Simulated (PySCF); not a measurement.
C3H4BrCl, SMILES C/C(Cl)=C\Br. Atoms are numbered in the order given.

```xyz
9

C     -1.6851    -1.0687     0.0000
C     -0.1978    -1.0713     0.0000
Cl     0.5215    -2.6714     0.0000
C      0.6505    -0.0318     0.0000
Br     0.0857     1.7669     0.0000
H     -2.0667    -1.5999     0.8869
H     -2.0722    -0.0413     0.0000
H     -2.0667    -1.5999    -0.8869
H      1.7345    -0.1557     0.0000
```

Coordinates come from a r2SCAN-D4/def2-SVP optimisation.

Level of theory: PBE0/def2-TZVP in PySCF.

Atomic charges (e):

```tsv
atom	IAO	meta-Löwdin
C1	-0.44	-0.35
C2	0.01	…
Cl3	-0.04	-0.06
C4	-0.26	-0.19
Br5	0.03	…
H6	0.17	…
H7	0.17	…
H8	0.17	…
H9	0.19	0.15
```

Problem. Complete the blanks. (Estimate from the structure and the level; the computed values follow.)

Solution. 
- C2, meta-Löwdin: 0.04
- Br5, meta-Löwdin: -0.01
- H6, meta-Löwdin: 0.14
- H7, meta-Löwdin: 0.14
- H8, meta-Löwdin: 0.14

Computed Mayer and Wiberg (Löwdin basis) orders of the bonds:
```csv
bond,Mayer,Wiberg
C1–C2,0.97,1.32
C2–Cl3,1.03,1.60
C2–C4,1.88,2.03
C4–Br5,1.08,1.64
C1–H6,0.95,0.88
C1–H7,0.96,0.88
C1–H8,0.95,0.88
C4–H9,0.93,0.86
```
